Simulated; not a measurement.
All-electron atom: Ac68+ in [Ar] 3d3. Calculated with a radial shooting solver on a logarithmic mesh with Libxc functionals: scalar-relativistic Kohn-Sham, r2SCAN, spin-polarised, spherical densities, finite nucleus; open shells are filled with parallel spins first (spin-orbit coupling, left out, can overturn this in heavy ions); meta-GGA in the generalised Kohn-Sham scheme; Fermi nuclear charge, rms radius 5.6697 fm.

Normalised radial functions P(r) = r R(r), r in bohr:

r         3p down  3d down
0.00165    0.0441   0.0004
0.002048   0.0623   0.0007
0.002541   0.0878   0.0012
0.003154   0.1235   0.0021
0.003914   0.1729   0.0037
0.004858   0.2407   0.0065
0.005981   0.3285   0.0113
0.007423   0.4489   0.0198
0.009213   0.6047   0.0345
0.01143    0.7992   0.0596
0.01419    1.0297   0.1017
0.01761    1.2829   0.1710
0.02186    1.5279   0.2817
0.02691    1.7048   0.4445
0.0334     1.7496   0.6917
0.04146    1.5571   1.0341
0.05145    1.0428   1.4716
0.06386    0.1857   1.9705
0.07925   -0.9130   2.4499
0.09836   -2.0004   2.7813
0.1211    -2.7125   2.8297
0.1503    -2.8353   2.5189
0.1865    -2.3179   1.8936
0.2315    -1.4608   1.1547
0.2873    -0.6830   0.5431
0.3566    -0.2237   0.1852
0.4426    -0.0476   0.0423

3p down: eigenvalue -8644.9 eV, 1 radial node at r = 0.0664 bohr, <r> = 0.150 bohr, 90 % of the charge inside 0.222 bohr. 3d down (empty): eigenvalue -7925.1 eV, 0 radial nodes, <r> = 0.134 bohr, 90 % of the charge inside 0.204 bohr.

The run behind this took 0.1 s (wall time) on one thread (processor not recorded).
